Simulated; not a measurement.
C3H9CuOSi, SMILES `C[Si](C)(C)[O][Cu]`. Total charge 0; spin multiplicity 1.

```xyz
15

C    -0.792    1.011    1.192
Si   -0.226   -0.148   -0.175
C     0.404    0.871   -1.615
C     1.185   -1.191    0.500
O    -1.447   -1.073   -0.721
Cu   -2.425   -2.239    0.206
H     0.015    1.673    1.520
H    -1.135    0.452    2.070
H    -1.622    1.637    0.851
H     0.758    0.223   -2.421
H     1.232    1.519   -1.313
H    -0.391    1.503   -2.019
H     1.547   -1.891   -0.258
H     2.030   -0.571    0.814
H     0.866   -1.775    1.369
```

Question: List the harmonic frequencies (cm⁻¹, unscaled) at PBE0-D4/def2-TZVP. (Estimate.)

Answer: Computed: 25, 70, 139, 162, 167, 177, 191, 221, 270, 284, 514, 627, 659, 673, 680, 748, 757, 838, 846, 847, 980, 1262, 1263, 1270, 1439, 1443, 1444, 1452, 1454, 1462, 3033, 3034, 3043, 3110, 3112, 3121, 3121, 3125, 3130.

Question: Is this a minimum?

Answer: Yes, all 39 modes are real.

Question: Give the ideal-gas thermochemistry at 298.15 K and 1 bar (rigid rotor, harmonic oscillator; point group Cs, symmetry number 1).

Answer: Zero-point energy 300.2 kJ/mol; H(298) − E = 329.6 kJ/mol; entropy 423.3 J/(mol·K), of which translation 171.6, rotation 121.3, vibration 130.5; G(298) − E = 203.4 kJ/mol. Modes under 100 cm⁻¹ are hindered rotations or soft bends, so the harmonic entropy is rough.

Question: And at 400, 500, 600, 800 and 1000 K?

Answer: 
| T (K) | H − E (kJ/mol) | S (J/mol/K) | G − E (kJ/mol) |
| --- | --- | --- | --- |
| 400 | 346.4 | 471.7 | 157.8 |
| 500 | 365.5 | 514.1 | 108.4 |
| 600 | 386.6 | 552.6 | 55.1 |
| 800 | 433.7 | 620.1 | -62.4 |
| 1000 | 485.8 | 678.1 | -192.3 |

Question: Rotational constants (cm⁻¹)?

Answer: 0.1068, 0.0334, 0.03335.

Wall times of runs on this molecule (15 atoms): PBE0-D4/def2-TZVP relaxation, 39 s; PBE0-D4/def2-TZVP vibrational analysis, 3 min. They ran on one NVIDIA H100 GPU, with 2 threads of AMD EPYC 7R13. The hosts and some GPUs were shared, and the program was a development build.
